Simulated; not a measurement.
```yaml
crystal:
  periodic: [false, false, false]
  atoms:
    - {symbol: Rb, position_ang: [-1.904530, -2.440232, -0.532595]}
    - {symbol: Rb, position_ang: [2.689504, -1.511526, 0.586461]}
    - {symbol: Rb, position_ang: [0.044982, 1.854929, -1.727131]}
    - {symbol: Rb, position_ang: [-0.863733, 0.755476, 2.924015]}
    - {symbol: I, position_ang: [0.911227, -1.506405, -2.490377]}
    - {symbol: I, position_ang: [2.029051, 1.923049, 1.219402]}
    - {symbol: I, position_ang: [-2.906501, 0.924709, 0.020226]}
basis:
  gaussian: {orbitals: def2-TZVP, initial_orbitals: start.molden}
magnetization: {spin_polarized: true, initial_magnetization: 1}
hamiltonian: {xc: hse06, dispersion: d4}
scf: {omitted_lower_state_checks: [starts]}
output: {orbitals: {seedname: orbitals}}
```

The file start.molden holds the orbitals of an earlier run on this structure, at another level or in another basis.

```sh
$ dft run in.yaml --threads 4 --pin off --events-out ev --progress --plain --max-ram 4787MiB
```

**Question.** Does this run fit into the memory that it is given?

**Answer.** No. It has 282 basis functions, and the program plans for 6 GiB where 5 GiB are given.

Time and hardware: the run behind this (7 atoms in its input) lasted 4.6 s of wall time on 4 threads of Arm Neoverse V2. The host was shared, so the time is rough. The program was a development build.
